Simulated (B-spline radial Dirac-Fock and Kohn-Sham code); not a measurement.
## How the binding energies of Np⁸⁺ add up

System: Np⁸⁺ in the configuration [Xe] 4f14 5d10 5f1 6s2 6p4; nuclear rms radius 5.7436 fm (A = 237).

Input file task.json (cfg lists n, l and occupation; rrms is the nuclear radius in fm):

```json
{"items": [{
  "Z": 93,
  "q": 8,
  "cfg": [[1, 0, 2], [2, 0, 2], [2, 1, 6], [3, 0, 2], [3, 1, 6], [3, 2, 10], [4, 0, 2], [4, 1, 6], [4, 2, 10], [4, 3, 14], [5, 0, 2], [5, 1, 6], [5, 2, 10], [5, 3, 1], [6, 0, 2], [6, 1, 4]],
  "A": 237,
  "rrms": 5.7436,
  "do": ["binding"]
}]}
```

Run with: `python xray_run.py task.json out`

Calculated with a radial B-spline solver, using Dirac-Fock energy differences between relaxed states, corrected for Breit and QED terms. The model has no electron correlation. Energies are counted from the vacuum level. Not every subshell is listed.

All terms are in eV, carry their sign (relaxation lowers the binding energy) and add up to the binding energy; ⟨r⟩ is the mean radius of the orbital in the initial state.

```
subshell  −ε (Koopmans)  relaxation    Gaunt  retardation  self-energy  vacuum polarisation  binding energy  ⟨r⟩ (bohr)
       K       119652.6     -101.69  -551.80        53.41      -356.60                90.51        118786.4       0.013
      L1        22721.8      -59.28   -67.37         5.24       -58.67                14.38         22556.1       0.056
      L2        21895.3      -65.20  -113.61        10.78        -5.40                 1.74         21723.6       0.045
      L3        17851.9      -58.90   -71.62        17.15        -5.37                -0.43         17732.8       0.055
      M1         5926.8      -31.89   -13.32         1.03       -13.78                 3.37          5872.2       0.145
      M2         5551.6      -33.52   -22.51         1.74        -1.61                 0.45          5496.2       0.136
      M3         4607.8      -30.08   -13.69         3.47        -1.41                -0.14          4566.0       0.154
      M4         4018.1      -33.82   -10.00         0.97         0.89                -0.15          3976.0       0.133
      M5         3829.3      -32.69    -7.00         1.06         0.41                -0.14          3790.9       0.139
      N1         1649.9      -13.02    -3.03         0.23        -3.66                 0.90          1631.4       0.314
      N2         1479.1      -13.19    -5.24         0.38        -0.34                 0.11          1460.8       0.313
      N3         1228.4      -11.45    -2.85         0.83        -0.30                -0.05          1214.6       0.348
      N4          955.8      -11.74    -1.60         0.13         0.28                -0.05           942.8       0.344
      N5          909.5      -11.22    -0.88         0.15         0.17                -0.05           897.7       0.355
      N6          550.1      -12.07     0.13        -0.10         0.25                -0.04           538.2       0.344
      N7          538.1      -11.79     0.45        -0.10         0.21                -0.04           526.8       0.349
      O1          468.7       -3.81    -0.64         0.04        -0.90                 0.22           463.6       0.655
      O2          398.9       -3.60    -1.10         0.07        -0.04                 0.02           394.2       0.681
      O4          231.6       -2.55    -0.17         0.00         0.09                -0.02           228.9       0.831
      O5          222.2       -2.37    -0.03         0.01         0.06                -0.02           219.9       0.857
    O6,7          112.8       -1.21     0.15        -0.03         0.05                -0.01           111.7       1.127
      P1          156.0       -0.56    -0.15         0.01        -0.22                 0.06           155.1       1.351
    P2,3          123.0       -0.41    -0.16         0.03         0.00                 0.00           122.5       1.589
```

For the deepest level, K (1s), the Breit terms make up -0.420 % of the binding energy, QED -0.224 % and orbital relaxation -0.086 %.

Going to the tabulated ground configuration of the next ion removes an electron from P2,3 (6p), computed at 122.5 eV. NIST lists 121 ± 6 eV as the ionisation energy of this species (theoretical), -1.48 eV from the computed value, within the stated uncertainty.
